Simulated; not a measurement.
Program: an electronic-structure code. Geometries: PBE0-D4/def2-TZVP. ΔE: electronic, gas phase. CBS: MP2 limit from def2 TZ/QZ plus the TZ coupled-cluster correction, frozen cores. This one scheme is used for every species, atoms too. Open shells (•) are unrestricted, without spin–orbit coupling. Spin–orbit coupling would lower the free atoms: a little for B, C. One conformer a species, not always the lowest.

Reaction (atomization): `BNC(C)C` → B• + 3 C• + 10 H• + N•

```csv
species,CCSD(T)/CBS(def2) energy (Eh)
`BNC(C)C`,-199.71335
B•,-24.60433
C•,-37.79194
H•,-0.50000
N•,-54.53257
```

Work out ΔE.

ΔE = 10 × (-0.50000) + 3 × (-37.79194) + (-24.60433) + (-54.53257) − (-199.71335) = 2.20063 Eh = +1380.9 kcal/mol.

Largest T1 diagnostic among the species: 0.014.

From r2SCAN to r2SCAN0 (25 % exact exchange), in def2-TZVPP and without D4, ΔE moves by −12.8 kcal/mol: exact exchange takes away binding that semilocal exchange gives to molecules. At CCSD(T), def2-SVP lies −53.3 kcal/mol from the extrapolated value and def2-TZVPP −29.9 kcal/mol: correlation converges slowly with the basis, and small sets miss more of it in the bonded molecule than in its fragments. The D4 term adds +9.8 kcal/mol with B3LYP and +5.2 kcal/mol with PBE0; it sums over pairs of atoms, weighted by their polarisabilities, and B3LYP, whose exchange is more repulsive, gets the larger term.

B3LYP here is the variant with VWN-RPA as its local correlation; programs differ in this.

For atomizations the MP2-based limit and the directly extrapolated one differ by several kJ/mol either way, and by 10 to 25 for some Ge, Se and Sn compounds, so smaller differences from it don't rank the levels.

Wall times of runs on species here (15 atoms): PBE0-D4/def2-TZVPP single point, 2.7 s; CCSD(T)/def2-SVP single point, 7.5 s; PBE0-D4/def2-TZVP relaxation, 14 s; PBE0-D4/def2-TZVP vibrational analysis, 2.9 min; CCSD(T)/def2-TZVPP single point, 11 min. They ran on 4 threads of Arm Neoverse V2. The hosts were shared, so the times are rough. The program was a development build.
